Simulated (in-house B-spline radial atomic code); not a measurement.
# The polonium ion Po³⁺: [Xe] 4f14 5d10 6s2 6p1

All numbers are computed (Dirac-Kohn-Sham LDA PW92, spherical fractional occupations; Fermi nucleus of rms radius 5.5628 fm) with an all-electron radial atomic-structure program (B-spline basis), not measured.

Z_r = [3n² - l(l+1)]/(2<r>); Z_e = n√(-2ε); the last column is Slater's effective charge. Values are occupation-weighted means over j. An effective charge above Z reflects the relativistic contraction of the inner shells.

```csv
shell,electrons,ε (eV),<r> (bohr),Z_r,Z_e,Slater
1s,2,-92993,0.01555,96.45,82.67,83.70
2s,2,-16795,0.06472,92.71,70.27,79.85
2p,6,-14523,0.05904,84.69,65.34,79.85
3s,2,-4097.7,0.1683,80.23,52.06,72.75
3p,6,-3439.6,0.1699,73.57,47.70,72.75
3d,10,-2706,0.1552,67.67,42.31,62.85
4s,2,-974.56,0.3702,64.82,33.85,56.25
4p,6,-755.89,0.3939,58.39,29.81,56.25
4d,10,-486.79,0.4147,50.63,23.93,44.85
4f,14,-202.18,0.4295,41.91,15.42,33.45
5s,2,-200.64,0.8093,46.34,19.20,26.35
5p,6,-137.27,0.9165,39.83,15.88,26.35
5d,10,-62.192,1.166,29.60,10.69,12.85
6s,2,-44.001,1.927,28.03,10.79,8.00
6p,1,-30.628,2.342,22.63,9.00,8.00
```

The least bound orbital is 6p3/2 at -29.39 eV, and it is also the most diffuse (<r> = 2.414 bohr).

Spin-orbit splittings of the orbital energies (j = l + 1/2 above j = l - 1/2 when positive): 2p 2454 eV, 3p 551.1 eV, 3d 116.5 eV, 4p 137 eV, 4d 25.57 eV, 4f 5.984 eV, 5p 27.43 eV, 5d 3.517 eV, 6p 3.715 eV.

For the 1s electron the small component carries 10.3 % of the norm, the zero-frequency Breit interaction raises the level by 372.6 eV, self-energy by 244.2 eV, and vacuum polarisation lowers it by 53.71 eV.

Run time: the run behind this took 2.2 s of wall time on one thread (processor not recorded).
